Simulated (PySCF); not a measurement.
A survey of 17O NMR shifts

PySCF calculation with geometry: GFN2-xTB and NMR shieldings at PBE0/pcSseg-1/GIAO; averaged over atoms made equivalent by symmetry, fast rotation or ring inversion, single conformer, no solvent, non-relativistic.

Shieldings were converted by a linear fit to measured shifts: 17O: δ = 266.70 − 0.911σ (rms 10.7 ppm, 155 shifts, 12.2 ppm with the 3 outliers that the fit left out vs liquid water, solution or neat liquid). Occasional misses reach two or three times the rms, and more in compound classes unlike the fitted ones.

Give the 17O shifts of `C[Si@H](C=O)OC(C)(C)C`, `CO[C@@H]1C[C@@H]([C@@H](C)O)[SiH2]1`, `CO[C@H](OC1CC1)[SiH2]C`, `O=C(O)c1coc([SiH3])c1`, `CC(F)(F)OC=C=O`, `COC[C@@H]1CCCO[SiH2]1`, `CO[C@@H]1[SiH2][C@]1(F)C(F)F`, `COC[C@@H]1OCCC[SiH2]1`.

## Answers


```csv
compound,environment,δ (ppm)
[CH3:1][Si@H:2]([CH:3]=[O:4])[O:5][C:6]([CH3:7])([CH3:8])[CH3:9],O4: carbonyl oxygen,799.6
[CH3:1][Si@H:2]([CH:3]=[O:4])[O:5][C:6]([CH3:7])([CH3:8])[CH3:9],"O5: oxygen bonded to C, Si",36.3
[CH3:1][O:2][C@@H:3]1[CH2:4][C@@H:5]([C@@H:6]([CH3:7])[OH:8])[SiH2:9]1,O8: alcohol oxygen,30.9
[CH3:1][O:2][C@@H:3]1[CH2:4][C@@H:5]([C@@H:6]([CH3:7])[OH:8])[SiH2:9]1,O2: ether oxygen,-5.9
[CH3:1][O:2][C@H:3]([O:4][CH:5]1[CH2:6][CH2:7]1)[SiH2:8][CH3:9],O4: ether oxygen,59.4
[CH3:1][O:2][C@H:3]([O:4][CH:5]1[CH2:6][CH2:7]1)[SiH2:8][CH3:9],O2: ether oxygen,27.2
[O:1]=[C:2]([OH:3])[c:4]1[cH:5][o:6][c:7]([SiH3:8])[cH:9]1,O1: carbonyl oxygen,348.7
[O:1]=[C:2]([OH:3])[c:4]1[cH:5][o:6][c:7]([SiH3:8])[cH:9]1,O6: aromatic ring oxygen,257.9
[O:1]=[C:2]([OH:3])[c:4]1[cH:5][o:6][c:7]([SiH3:8])[cH:9]1,O3: acid hydroxyl oxygen,145.3
[CH3:1][C:2]([F:3])([F:4])[O:5][CH:6]=[C:7]=[O:8],O8: carbonyl oxygen,439.6
[CH3:1][C:2]([F:3])([F:4])[O:5][CH:6]=[C:7]=[O:8],O5: ether oxygen,17.1
[CH3:1][O:2][CH2:3][C@@H:4]1[CH2:5][CH2:6][CH2:7][O:8][SiH2:9]1,"O8: oxygen bonded to C, Si, in a 6-membered ring",-11.8
[CH3:1][O:2][CH2:3][C@@H:4]1[CH2:5][CH2:6][CH2:7][O:8][SiH2:9]1,O2: ether oxygen,-13.9
CO[C@@H]1[SiH2][C@]1(F)C(F)F,ether oxygen,-25.0
[CH3:1][O:2][CH2:3][C@@H:4]1[O:5][CH2:6][CH2:7][CH2:8][SiH2:9]1,O5: ether oxygen,11.7
[CH3:1][O:2][CH2:3][C@@H:4]1[O:5][CH2:6][CH2:7][CH2:8][SiH2:9]1,O2: ether oxygen,-3.8
```

In solution the two oxygens of a carboxylic acid give one averaged line by proton exchange, and hydrogen bonding shields acid and N–H amide carbonyl oxygens by tens of ppm; neither is in these numbers.

Cost: 8 timed runs behind this (PBE0/pcSseg-1 NMR shielding; inputs of 12 to 23 atoms) took 45 to 95 s of wall time each (median 87 s), on one thread of Arm Neoverse N1 or Intel Xeon at 2.7 GHz. The hosts were shared with other jobs.
